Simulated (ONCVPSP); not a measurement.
## gadolinium: ONCV pseudisation with PBEsol, scalar-relativistic reference atom.

Gd, optimised norm-conserving Vanderbilt (ONCV), made with ONCVPSP 4.0.1 (PBEsol, scalar-relativistic). Core [Kr] 4d10, reference 4f7 5s2 5p6 5d1 6s2. Waves: 5s+6s: rc 2.05 bohr, ncon 5, nbas 9, qcut 6 1/bohr, 3 projectors, debl 1.9 Ha; 5p: rc 2.15 bohr, ncon 4, nbas 9, qcut 6.2 1/bohr, 2 projectors, debl 3.5 Ha; 5d: rc 0.70 bohr, ncon 4, nbas 9, qcut 14.4 1/bohr, 2 projectors, debl 1.8 Ha; 4f: rc 1.30 bohr, ncon 3, nbas 8, qcut 12.8 1/bohr, 1 projector. Local part: polynomial inside 0.60 bohr (lpopt 5, dvloc0 0 Ha). Core correction: none.

All-electron outer shells of the reference configuration (PBEsol, scalar-relativistic, ld1.x):

```
shell  level (eV)  outermost node (bohr)  outermost maximum (bohr)
   4d     -147.59                   0.27                      0.56
   5s      -49.77                   0.65                      1.20
   5p      -27.28                   0.70                      1.35
   4f       -8.73                      –                      0.56
   6s       -4.15                   1.60                      3.37
   5d       -2.56                   0.79                      1.97
```

Q: Does the generator finish with these settings?

A: No. ONCVPSP 4.0.1 stopped with "oncvpsp: lschvkbb ERROR 3 2 100": the bound-state solver with the separable projectors failed. The 5d radius of 0.70 bohr lies inside the outermost node of the all-electron wave at 0.79 bohr.

Timing: the ONCVPSP run behind this lasted 3.2 s of wall time on one thread (processor not recorded).
